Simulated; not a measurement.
Reactions of `N[SiH2][GaH2]`.

Program: an electronic-structure code. Geometries: PBE0-D4/def2-TZVP. ΔE: electronic, gas phase. CCSD(T)/CBS is the MP2 limit (def2-TZVPP, def2-QZVPP) plus CCSD(T) − MP2 in def2-TZVPP, frozen cores. This one scheme is used for every species. Functionals use def2-TZVPP. For Ga outer-core shells are correlated without core-valence functions, which leaves a few kJ/mol of doubt a bond. Scalar relativity is left out up to krypton. Each species was taken in one conformer, which may not be the lowest. Close contacts that the SMILES don't draw, and that count in the energies: Ga···Cl 2.76 Å in `ClC[SiH2][GaH2]`.

```csv
reaction,r2SCAN-D4 (eV),PBE0-D4 (eV),CCSD(T)/CBS(def2) (eV)
`N[SiH2][GaH2]` + `CN[SiH2][GaH2]` → `CN[SiH2][SiH2]N` + `[GaH2][GaH2]`,-0.11,-0.11,-0.11
`N[SiH2][GaH2]` + `[SiH3]C(Cl)Cl` → `N[SiH2]C(Cl)Cl` + `[SiH3][GaH2]`,-0.26,-0.25,-0.24
`N[SiH2][GaH2]` + `N#C[SiH2]P` → `N#C[SiH2][GaH2]` + `N[SiH2]P`,-0.10,-0.10,-0.09
`N[SiH2][GaH2]` + `[SiH3]CCSS` → `[SiH3]C[CH2][GaH2]` + `N[SiH2]SS`,-0.86,-0.79,-0.89
`N[SiH2][GaH2]` + `C[SiH](N)Cl` → `N[SiH2]C[SiH](N)Cl` + `[GaH3]`,-0.08,-0.05,-0.09
`N[SiH2][GaH2]` + `CCN` → `NCC[SiH2]N` + `[GaH3]`,0.20,0.24,0.18
`N[SiH2][GaH2]` + `N=C[SiH2]O` → `N=C[SiH2][SiH2]N` + `[OH][GaH2]`,0.29,0.29,0.31
`N[SiH2][GaH2]` + `N=CO` → `O/C=[N]/[GaH2]` + `N[SiH3]`,-0.31,-0.20,-0.32
`N[SiH2][GaH2]` + `CB[SiH2]SC` → `CS[SiH2][SiH2]N` + `C[BH][GaH2]`,0.08,0.08,0.08
`N[SiH2][GaH2]` + `P[SiH2]CCl` → `ClC[SiH2][GaH2]` + `N[SiH2]P`,-0.16,-0.14,-0.15
```

Largest T1 diagnostic: 0.016, for `O/C=[N]/[GaH2]`.

Wall-clock times of runs on species here (4 to 15 atoms): PBE0-D4/def2-TZVPP single point (29 runs), 0.6 to 12 s each on 2 to 4 threads, plus one NVIDIA H100 GPU for 3 of the runs; PBE0-D4/def2-TZVP vibrational analysis (22 runs), 14 s to 4.3 min each on 2 to 4 threads, plus one NVIDIA H100 GPU for 2 of the runs. They ran on various AMD EPYC, Arm Neoverse and Intel Xeon processors (where recorded). Some hosts and some GPUs were shared, and the program was a development build.
